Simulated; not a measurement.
Nb(vinyl)4 (C8H12Nb), relaxed as a doublet with UKS PBE0-D4/def2-SVP, starting from the GFN2-xTB geometry. Force threshold 0.03 eV/Å.

In the def2 sets Nb takes a core potential; there is no spin–orbit coupling. The relaxation made no stability test and no search for a lower SCF solution.

Start:

```xyz
21

Nb   -0.005   -0.025    0.038
C    -0.468    2.041    0.569
C    -1.614    2.643    0.278
H     0.286    2.650    1.093
H    -2.415    2.120   -0.239
H    -1.827    3.677    0.527
C    -1.769   -1.302   -0.065
C    -2.936   -1.026    0.501
H    -1.700   -2.262   -0.602
H    -3.098   -0.102    1.052
H    -3.794   -1.688    0.456
C     1.338   -0.841    1.553
C     2.660   -0.764    1.485
H     0.922   -1.336    2.445
H     3.159   -0.294    0.640
H     3.323   -1.151    2.251
C     0.893    0.003   -1.950
C     1.892   -0.779   -2.335
H     0.491    0.694   -2.709
H     2.351   -1.493   -1.654
H     2.312   -0.765   -3.335
```

(1) Estimate the energy that the relaxation releases and the steps that it takes.

(2) Does the start keep its bonding?

(3) Predict the relaxed structure.

## Answers

(1) 6.8 kcal/mol, in 6 steps; 56 s on 4 threads of Arm Neoverse V2 on a shared host. No frequencies were taken in this run, so the end may be a saddle point.

(2) By distances, no bond broke or formed. The bond that changes most is Nb1–C17, from 2.18 to 2.10 Å (atoms count from 1).

(3) 
```xyz
21

Nb    0.005   -0.016    0.049
C    -0.474    1.967    0.565
C    -1.671    2.513    0.269
H     0.260    2.594    1.096
H    -2.456    1.955   -0.257
H    -1.937    3.542    0.545
C    -1.742   -1.175   -0.049
C    -2.935   -0.887    0.510
H    -1.651   -2.139   -0.581
H    -3.114    0.046    1.058
H    -3.796   -1.566    0.444
C     1.314   -0.831    1.480
C     2.655   -0.777    1.350
H     0.904   -1.308    2.386
H     3.141   -0.320    0.479
H     3.340   -1.194    2.101
C     0.911   -0.024   -1.845
C     1.956   -0.787   -2.223
H     0.467    0.644   -2.604
H     2.453   -1.481   -1.534
H     2.373   -0.754   -3.239
```
Bond lengths: 4 × C–Nb 2.10 Å; 4 × C–C 1.35 Å; 12 × C–H 1.10 Å.
